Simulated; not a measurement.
Calculated with an electronic-structure code (gas phase, PBE0-D4/def2-TZVP geometries, no zero-point term in ΔE). CBS: MP2 limit from def2 TZ/QZ plus the TZ coupled-cluster correction, frozen cores. This one scheme is used for every species. Functionals use def2-TZVPP. For Se outer-core shells are correlated without core-valence functions, which leaves a few kJ/mol of doubt a bond. Scalar relativity is left out up to krypton. One conformer a species, not always the lowest.

Reaction (substitution at a C–S bond): `CSC=O` + `B[SeH]` → `B[Se]C=O` + CH₃SH

| level | ΔE (kJ/mol) |
| --- | --- |
| r2SCAN0-D4 | 32.0 |
| r2SCAN | 32.5 |

What does CCSD(T)/CBS give? (Estimate.)

Computed: +26.5 kJ/mol. The listed levels differ from it by 5.5, 6.0 kJ/mol.

Largest T1 diagnostic among the species: 0.016.

Leaving LDA and LC-ωPBE aside and taking each functional with its dispersion term where it has one, the values, not all of them listed here, spread over 6.4 kJ/mol, from BLYP-D4 to B97M-V. LDA lies +7.9 kJ/mol from PBE without D4. At CCSD(T), def2-SVP lies +9.2 kJ/mol from the extrapolated value and def2-TZVPP −1.5 kJ/mol.

CCSD(T)/CBS has its own doubt, a few kJ/mol and more with outer-core shells, so smaller differences from it don't rank the levels.

Wall-clock times of runs on species here (5 to 8 atoms): BLYP-D4/def2-TZVPP single point (4 runs), 0.3 to 3.2 s each; PBE0-D4/def2-TZVP vibrational analysis (4 runs), 7.5 s to 2.1 min each. They ran on 2 to 4 threads of Arm Neoverse V1 or Intel Xeon 6975P-C (where recorded). Some hosts were shared, and the program was a development build.
